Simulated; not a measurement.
Stepwise reaction of `[CH3][Al]([NH2])[NH2]` with water, as a gas-phase model of exchange steps in deposition or etching. ΔE in kJ/mol.

Program: an electronic-structure code. Geometries: PBE0-D4/def2-TZVP. ΔE: electronic, gas phase. CCSD(T)/CBS is the MP2 limit (def2-TZVPP, def2-QZVPP) plus CCSD(T) − MP2 in def2-TZVPP, frozen cores. This one scheme is used for every species. Functionals use def2-TZVPP. B3LYP here is the variant with VWN-RPA as its local correlation; programs differ in this. Each species was taken in one conformer, which may not be the lowest.

| step | reaction | PBE-D4 | B3LYP-D4 | ωB97M-V | CCSD(T)/CBS |
| --- | --- | --- | --- | --- | --- |
| 1 | `[CH3][Al]([NH2])[NH2]` + H₂O → `[CH3][Al]([NH2])[OH]` + NH₃ | -49.8 | -52.3 | -51.6 | -49.0 |

(1) Give the row of step 2, `[CH3][Al]([NH2])[OH]` + H₂O → `[CH3][Al]([OH])[OH]` + NH₃. (An estimate is asked.)

(2) By hand: ΔE of the 2 steps together at CCSD(T)/CBS.

Answers

(1) The calculation gave: 
```tsv
step	reaction	PBE-D4	B3LYP-D4	ωB97M-V	CCSD(T)/CBS
2	`[CH3][Al]([NH2])[OH]` + H₂O → `[CH3][Al]([OH])[OH]` + NH₃	-48.2	-50.6	-49.8	-47.0
```

(2) (-49.0) + (-47.0) = -96.0 kJ/mol, or -48.0 kJ/mol a step.

In ΔE the steps differ by no more than 2.0 kJ/mol. All are downhill at CCSD(T)/CBS. PBE-D4 differs from CCSD(T)/CBS by -1.2 to -0.8 kJ/mol a step. Isolated molecules leave out the surface, adducts and barriers. Largest T1 diagnostic: 0.012.

Wall times of runs on species here (3 to 11 atoms): PBE-D4/def2-TZVPP single point (5 runs), 0.25 to 2.7 s each; B97M-V/def2-TZVPP single point (5 runs), 0.55 to 7 s each; PBE0-D4/def2-TZVP relaxation (5 runs), 0.8 to 21 s each; PBE0-D4/def2-TZVP vibrational analysis (5 runs), 0.8 s to 2.2 min each. They ran on 2 to 4 threads of AMD EPYC 7R13 or Arm Neoverse V1 (where recorded). Some hosts were shared, so the times are rough. The program was a development build.
